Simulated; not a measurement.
A set of 12 reactions (ligand exchange), with CCSD(T)/CBS values in kJ/mol:

```json
{"reaction": "`[CH3][Ge]([Cl])([Cl])[Cl]` + H₂Se → `[Cl][Ge]([Cl])([Cl])[SeH]` + CH₄", "ΔE": "-51.9"}
{"reaction": "`[CH3][Ga]([Cl])[Cl]` + CH₃NH₂ → `C[NH][Ga]([Cl])[Cl]` + CH₄", "ΔE": "-47.3"}
{"reaction": "`OB[NH][GaH2]` + `C=C(N)S` → `C=C(N)SBO` + `[NH2][GaH2]`", "ΔE": "5.5"}
{"reaction": "`S[SiH2]S` + `O[SiH2][SiH3]` → `[SiH3][SiH2]O[SiH2]S` + H₂S", "ΔE": "-61.7"}
{"reaction": "`C=NCS[SiH3]` + `OB(O[SiH3])O[SiH3]` → `[SiH3]OB(O[SiH3])O[SiH3]` + `C=NCS`", "ΔE": "-44.1"}
{"reaction": "`O[BH][GeH3]` + `NB(O)F` → `NB(F)[O][GeH3]` + `BO`", "ΔE": "-45.4"}
{"reaction": "`[CH3][SnH2][SiH3]` + `N=CS` → `[SiH3]/N=C\\S` + `[CH3][SnH3]`", "ΔE": "-6.5"}
{"reaction": "`FC([SiH3])Cl` + `CC[SeH]` → `CC[Se][SiH3]` + `FCCl`", "ΔE": "-82.0"}
{"reaction": "`[SiH3][AlH][SnH3]` + `[SiH3]S` → `[SiH3][AlH][S][SiH3]` + `[SnH4]`", "ΔE": "-81.6"}
{"reaction": "`[GeH][Br]` + `CNC` → `C[N](C)[GeH]` + HBr", "ΔE": "33.8"}
{"reaction": "`CCO[SiH](C)F` + HBr → `C[SiH](F)Br` + `CCO`", "ΔE": "11.4"}
{"reaction": "`[F][SnH]([Cl])[Br]` + HCl → `[F][SnH]([Cl])[Cl]` + HBr", "ΔE": "15.9"}
```

Program: an electronic-structure code. Geometries: PBE0-D4/def2-TZVP. ΔE: electronic, gas phase. CCSD(T)/CBS adds triple-zeta CCSD(T) − MP2 to the extrapolated MP2 energy (def2 sets, frozen cores). This one scheme is used for every species. DFT in def2-TZVPP. B3LYP here is the variant with VWN-RPA as its local correlation; programs differ in this. def2 core potentials past Kr. For Br, Ga, Ge, Se, Sn outer-core shells are correlated without core-valence functions, which leaves a few kJ/mol of doubt a bond. Scalar relativity is left out up to krypton. Each species was taken in one conformer, which may not be the lowest. Close contacts that the SMILES don't draw, and that count in the energies: Ga···O 2.21 Å in `OB[NH][GaH2]`.

(1) Give the mean, mean absolute and largest difference (level minus CCSD(T)/CBS, kJ/mol) for: r2SCAN-D4, PBE0-D4, B3LYP-D4, B2PLYP, PBE, PBE0, B3LYP, HF/def2-TZVPP, MP2/def2-TZVPP, SCS-MP2/def2-TZVPP, MP2/def2-QZVPP, HF/CBS(def2), MP2/CBS(def2), CCSD/CBS(def2). (Best estimate.)

The largest T1 diagnostic in the set is 0.016, for `C[N](C)[GeH]` (customary mark 0.02).

CCSD(T)/CBS is a level of theory with its own doubt, and the functionals carry their triple-zeta basis error, so these figures describe this set and don't rank the functionals.

## Answers

(1) Computed: 
```
             level  mean  mean absolute  largest
         r2SCAN-D4  -0.1            3.2      5.5
           PBE0-D4   2.8            5.8     12.7
          B3LYP-D4  -1.1            4.2      9.8
            B2PLYP  -0.9            3.3     -7.7
               PBE   4.7            9.5     19.9
              PBE0   4.4            7.2     16.9
             B3LYP   1.8            5.1     18.5
     HF/def2-TZVPP  -0.9           12.3     38.9
    MP2/def2-TZVPP  -3.7            4.2     -9.5
SCS-MP2/def2-TZVPP  -3.6            5.3    -14.9
    MP2/def2-QZVPP  -3.2            3.5     -7.3
      HF/CBS(def2)  -1.4           13.0     38.4
     MP2/CBS(def2)  -2.5            3.9     -6.0
    CCSD/CBS(def2)   0.9            2.1      6.9
```

Wall times of runs on species here (2 to 16 atoms): PBE0-D4/def2-TZVPP single point (45 runs), 0.2 to 6 s each on 2 to 4 threads, plus one NVIDIA H100 GPU for 3 of the runs; r2SCAN-D4/def2-TZVPP single point (45 runs), 0.45 to 8 s each on 2 to 4 threads, plus one NVIDIA H100 GPU for 3 of the runs; CCSD(T)/def2-QZVPP single point (10 runs), 0.95 to 37 s each on 2 to 4 threads, plus one NVIDIA H100 GPU for 2 of the runs; MP2/def2-QZVPP single point (35 runs), 4.4 to 39 s each on 2 to 4 threads, plus one NVIDIA H100 GPU for 3 of the runs; CCSD(T)/def2-TZVPP single point (45 runs), 0.25 s to 16 min each on 2 to 4 threads, plus one NVIDIA H100 GPU for 4 of the runs; PBE0-D4/def2-TZVP vibrational analysis (39 runs), 1.5 s to 3.5 min each on 2 to 4 threads, plus one NVIDIA H100 GPU for one of the runs. They ran on various AMD EPYC, Arm Neoverse and Intel Xeon processors (where recorded). Some hosts and some GPUs were shared, so the times are rough. The program was a development build.
